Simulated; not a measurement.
`C=C1C[SiH]1[SiH3]` + `O=CO` → `O=CO[SiH3]` + `C=C1C[SiH2]1`  (cleavage of the Si–Si bond)

Calculated with an electronic-structure code (gas phase, PBE0-D4/def2-TZVP geometries, no zero-point term in ΔE). CCSD(T)/CBS adds triple-zeta CCSD(T) − MP2 to the extrapolated MP2 energy (def2 sets, frozen cores). This one scheme is used for every species. Functionals use def2-TZVPP. B3LYP here is the variant with VWN-RPA as its local correlation; programs differ in this. Each species was taken in one conformer, which may not be the lowest.

CCSD(T)/CBS gives -68.4 kJ/mol.

Task: Another level gave -71.7 kJ/mol. Which?
A. BHLYP/def2-TZVPP
B. B2PLYP/def2-TZVPP
C. B97M-V/def2-TZVPP
D. B3LYP-D4/def2-TZVPP

Result: B. B2PLYP -71.7, B3LYP-D4 -65.5, B97M-V -60.0, BHLYP -78.7 kJ/mol.

Largest T1 diagnostic among the species: 0.016.

Leaving LDA and LC-ωPBE aside and taking each functional with its dispersion term where it has one, the values, not all of them listed here, spread over 33.2 kJ/mol, from BHLYP-D4 to PBE-D4. LDA lies −3.2 kJ/mol from PBE without D4. At CCSD(T), def2-SVP lies +7.0 kJ/mol from the extrapolated value and def2-TZVPP +0.8 kJ/mol. From PBE to PBE0 (25 % exact exchange), in def2-TZVPP and without D4, ΔE moves by −6.9 kJ/mol.

CCSD(T)/CBS has its own doubt, a few kJ/mol and more with outer-core shells, so smaller differences from it don't rank the levels.

Wall-clock times of runs on species here (5 to 13 atoms): PBE-D4/def2-TZVPP single point (4 runs), 1.4 to 2.9 s each; BHLYP-D4/def2-TZVPP single point (4 runs), 1.6 to 3 s each; B97M-V/def2-TZVPP single point (4 runs), 3.7 to 11 s each; PBE0-D4/def2-TZVP vibrational analysis (4 runs), 51 s to 2.2 min each. They ran on 2 to 4 threads of AMD EPYC or Arm Neoverse V2 (where recorded). Some hosts were shared, and the program was a development build.
